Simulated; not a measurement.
The geometry has D5h symmetry (within 0.05 Å) and had no frequency check at the DFT level, so a distortion to lower symmetry isn't ruled out.

Species: Zn2Cp2 (charge 0, multiplicity 1).

Calculation: PBE-D3(BJ)/def2-SVP. No frequencies were computed at this level.

Input:
```yaml
crystal:
  periodic: [false, false, false]
  atoms:
    - { symbol: Zn, position_ang: [0.009275, -0.008129, 1.128281] }
    - { symbol: Zn, position_ang: [-0.00415, -0.006173, -1.128277] }
    - { symbol: C, position_ang: [1.207005, -0.000998, 3.035962] }
    - { symbol: H, position_ang: [2.271162, -0.001004, 3.209884] }
    - { symbol: C, position_ang: [0.37766, 1.14158, 3.031962] }
    - { symbol: H, position_ang: [0.707133, 2.15419, 3.201409] }
    - { symbol: C, position_ang: [-0.965105, 0.706046, 3.032948] }
    - { symbol: H, position_ang: [-1.826135, 1.33261, 3.20233] }
    - { symbol: C, position_ang: [-0.966071, -0.705515, 3.037608] }
    - { symbol: H, position_ang: [-1.827682, -1.330006, 3.211623] }
    - { symbol: C, position_ang: [0.376357, -1.142809, 3.039499] }
    - { symbol: H, position_ang: [0.704401, -2.154518, 3.216888] }
    - { symbol: C, position_ang: [1.194671, -0.000128, -3.038265] }
    - { symbol: H, position_ang: [2.258723, -0.000617, -3.212719] }
    - { symbol: C, position_ang: [0.366215, 1.142817, -3.03244] }
    - { symbol: H, position_ang: [0.695791, 2.155418, -3.201806] }
    - { symbol: C, position_ang: [-0.976979, 0.70821, -3.030984] }
    - { symbol: H, position_ang: [-1.837619, 1.335312, -3.200321] }
    - { symbol: C, position_ang: [-0.97858, -0.703747, -3.035877] }
    - { symbol: H, position_ang: [-1.840521, -1.327746, -3.21004] }
    - { symbol: C, position_ang: [0.36375, -1.141361, -3.04046] }
    - { symbol: H, position_ang: [0.691, -2.153432, -3.217307] }
basis:
  gaussian: { orbitals: def2-svp }
hamiltonian:
  xc: pbe
  dispersion: d3bj
relax:
  max_steps: 150
  f_tol: 0.02
scf:
  lower_state_search: light
```

Output:

```
Functional definition: PBE
2876 factors; their error is unknown
mean field evaluation 1: about -107287.4845 eV, gradient 1.3e2 eV
mean field evaluation 2: about -107137.7997 eV, gradient 2.8e2 eV
mean field evaluation 4: about -107321.5253 eV, gradient 1.9e1 eV
mean field evaluation 8: about -107322.4712 eV, gradient 3.6e-1 eV
mean field evaluation 16: about -107322.3010 eV, gradient 4.1e-3 eV
mean field -107322.30099316 eV, -3944.0218158304 hartree, gradient 5.5e-5 eV, S^2 0.000000; 0 other end points of the search recorded, 0 dependent functions left out
reference -107322.30105093 eV, -3944.0218179534 hartree; 65, 65 occupied and 187, 187 virtual orbitals, 2876 factors
relax step   1: F+E_penalty+E_count = -107322.94553671 eV  Δ(F+E_penalty+E_count) = +0.000e0 eV  max|allowed force component| = 7.293e-1 eV/Å  Δτ_max = 0.0000 Å  (32 SCF iters, accepted)
these checks for a lower state are left out or cut short: starts, cluster_reference, orbital_swaps, neighbouring_geometries, increment
2876 factors; their error is unknown
mean field -107322.75689258 eV, -3944.0385698248 hartree, gradient 1.3e-5 eV, S^2 0.000000; 0 other end points of the search recorded, 0 dependent functions left out
reference -107322.75695057 eV, -3944.0385719560 hartree; 65, 65 occupied and 187, 187 virtual orbitals, 2876 factors
relax step   2: F+E_penalty+E_count = -107323.39826506 eV  Δ(F+E_penalty+E_count) = -4.527e-1 eV  max|allowed force component| = 6.447e-1 eV/Å  Δτ_max = 0.1459 Å  (29 SCF iters, accepted)
these checks for a lower state are left out or cut short: starts, cluster_reference, orbital_swaps, neighbouring_geometries, increment
2876 factors; their error is unknown
mean field evaluation 32: about -107322.7843 eV, gradient 4.4e-4 eV
mean field -107322.78433132 eV, -3944.0395781799 hartree, gradient 1.6e-5 eV, S^2 0.000000; 0 other end points of the search recorded, 0 dependent functions left out
reference -107322.78438936 eV, -3944.0395803129 hartree; 65, 65 occupied and 187, 187 virtual orbitals, 2876 factors
relax step   3: F+E_penalty+E_count = -107323.42471716 eV  Δ(F+E_penalty+E_count) = -2.645e-2 eV  max|allowed force component| = 7.284e-2 eV/Å  Δτ_max = 0.0147 Å  (33 SCF iters, accepted)
these checks for a lower state are left out or cut short: starts, cluster_reference, orbital_swaps, neighbouring_geometries, increment
2876 factors; their error is unknown
mean field -107322.78651179 eV, -3944.0396583107 hartree, gradient 1.6e-5 eV, S^2 0.000000; 0 other end points of the search recorded, 0 dependent functions left out
reference -107322.78656983 eV, -3944.0396604437 hartree; 65, 65 occupied and 187, 187 virtual orbitals, 2876 factors
relax step   4: F+E_penalty+E_count = -107323.42603311 eV  Δ(F+E_penalty+E_count) = -1.316e-3 eV  max|allowed force component| = 7.654e-3 eV/Å  Δτ_max = 0.0136 Å  (33 SCF iters, accepted)
2876 factors; their error is unknown
mean field evaluation 64: about -107322.7865 eV, gradient 1.7e-3 eV
mean field -107322.78651179 eV, -3944.0396583107 hartree, gradient 1.6e-5 eV, S^2 0.000000; 1 other end points of the search recorded, 0 dependent functions left out
reference -107322.78656983 eV, -3944.0396604437 hartree; 65, 65 occupied and 187, 187 virtual orbitals, 2876 factors
Total energy: -107323.42609115 eV, -3944.0631624189 hartree
Atom 0 at     0.006830    -0.006934     1.152160 Å, force    -0.002904     0.001031    -0.007654 eV/Å
Atom 1 at    -0.002146    -0.005651    -1.152176 Å, force     0.002809     0.000105     0.007644 eV/Å
Atom 2 at     1.223379    -0.000759     3.090798 Å, force    -0.006798    -0.000221     0.005153 eV/Å
Atom 3 at     2.320115    -0.001394     3.095721 Å, force     0.005233     0.000005    -0.001911 eV/Å
Atom 4 at     0.382406     1.158009     3.087992 Å, force    -0.000960    -0.006807     0.005981 eV/Å
Atom 5 at     0.721978     2.200862     3.089709 Å, force     0.001409     0.004971    -0.001597 eV/Å
Atom 6 at    -0.979393     0.716353     3.089943 Å, force     0.005220    -0.003938     0.004930 eV/Å
Atom 7 at    -1.866305     1.361517     3.093001 Å, force    -0.004116     0.003084    -0.001633 eV/Å
Atom 8 at    -0.980318    -0.715274     3.093881 Å, force     0.005692     0.003322     0.004531 eV/Å
Atom 9 at    -1.867978    -1.359376     3.100914 Å, force    -0.004282    -0.002955    -0.001743 eV/Å
Atom 10 at     0.381067    -1.158653     3.094325 Å, force    -0.001383     0.006750     0.005980 eV/Å
Atom 11 at     0.719360    -2.201889     3.102429 Å, force     0.001558    -0.005032    -0.001636 eV/Å
Atom 12 at     1.212007     0.000008    -3.094770 Å, force    -0.006482     0.000083    -0.004792 eV/Å
Atom 13 at     2.308729    -0.001154    -3.102471 Å, force     0.005194    -0.000058     0.001622 eV/Å
Atom 14 at     0.371784     1.159149    -3.088828 Å, force    -0.003007    -0.006014    -0.005240 eV/Å
Atom 15 at     0.711787     2.201862    -3.091167 Å, force     0.001796     0.004828     0.001693 eV/Å
Atom 16 at    -0.990361     0.718287    -3.086418 Å, force     0.005301    -0.004539    -0.006099 eV/Å
Atom 17 at    -1.876950     1.363899    -3.087000 Å, force    -0.004156     0.003112     0.001711 eV/Å
Atom 18 at    -0.991971    -0.713511    -3.090903 Å, force     0.005320     0.004424    -0.005638 eV/Å
Atom 19 at    -1.879969    -1.357162    -3.095804 Å, force    -0.004226    -0.003120     0.001765 eV/Å
Atom 20 at     0.369275    -1.157385    -3.096066 Å, force    -0.003084     0.005858    -0.004790 eV/Å
Atom 21 at     0.706975    -2.200806    -3.105371 Å, force     0.001867    -0.004892     0.001720 eV/Å
Dipole moment:     0.000568    -0.001577    -0.000001 e Å
```

Cost: very roughly 120 core-seconds.
